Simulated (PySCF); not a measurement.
**Checking a proposed structure**

A compound C₈H₁₃PSi gives the data below (simulated from a calculation) and was assigned the structure `C[Si](C)(C)c1cccpc1`.

13C{1H} NMR (computed): δ 184.5 (C), 166.4 (CH), 142.0 (CH), 137.6 (CH), 131.7 (CH), 1.3 (CH3, 3C).

1H NMR (400 MHz, computed): δ 9.36 (m, 1H), 8.26 (m, 1H), 8.11 (m, 1H), 7.65 (m, 1H), 0.38 (s, 9H).

PySCF 2.14 calculation with PBE0/pcSseg-1 with gauge-including orbitals and GFN2-xTB structure; one conformer, equivalent nuclei averaged, relativity neglected, no solvent model.

Referencing at the same level of theory: 1H, 13C against TMS.

(1) Compare with the shifts computed for the proposed structure, pairing carbons in order of shift.

(2) Which isomer fits?

Answers

(1) Atom-mapped SMILES (the numbers label the heavy atoms): `[CH3:1][Si:2]([CH3:3])([CH3:4])[c:5]1[cH:6][cH:7][cH:8][p:9][cH:10]1`. Hydrogens are named by the atom that carries them.

```csv
atom,computed for proposal,given list,difference
C10,169.9,184.5,-14.6
C8,166.3,166.4,-0.1
C5,151.8,142.0,+9.8
C6,138.4,137.6,+0.8
C7,136.5,131.7,+4.8
C1,-0.7,1.3,-2.0
C3,-0.7,1.3,-2.0
C4,-0.7,1.3,-2.0
```

The rms difference is 6.6 ppm and the largest -14.6 ppm at C10 (aromatic CH). The carbon types in order of shift don't match either: CH, CH, C, CH, CH, CH3, CH3, CH3 for the proposal against C, CH, CH, CH, CH, CH3, CH3, CH3 in the data. The proposal doesn't fit.

(2) `C[Si](C)(C)c1ccccp1`.

δC 184.5: substituted aromatic carbon. δC 166.4, 142.0, 137.6, 131.7: aromatic CH. δH 9.36, 8.26, 8.11, 7.65: hydrogen on an aromatic CH; it sits in the deshielding region of the aromatic ring current. δH 0.38: hydrogen on a methyl carbon bonded to Si; an electropositive neighbour shields it, as in TMS itself.

Other isomers checked: C[Si](C)(C)c1ccpcc1 (rms 8.8 ppm).

The data come from this structure; uniqueness wasn't tested.

Splittings by 31P in the carbon and heteronuclear signals aren't shown, as no couplings were computed. Shifts are as computed. Against solution values, carbons near 30 ppm lie about +3 ppm off and those near 130 ppm about +5 ppm. Of 1211 compounds with measured shifts, 218 miss one by over three times the rms of a fit or turn the order of signals round; such compounds aren't used in these exercises. Multiplicities follow the n + 1 count of equivalent neighbours, as no J values were calculated; m marks all less simple cases, F and P coupling included.

Cost: 3 timed runs behind this (PBE0/pcSseg-1 NMR shielding; inputs of 23 atoms) took 63 s to 2.8 min of wall time each, on one thread of Arm Neoverse V2 (where recorded). Some hosts were shared with other jobs, which can slow a run.
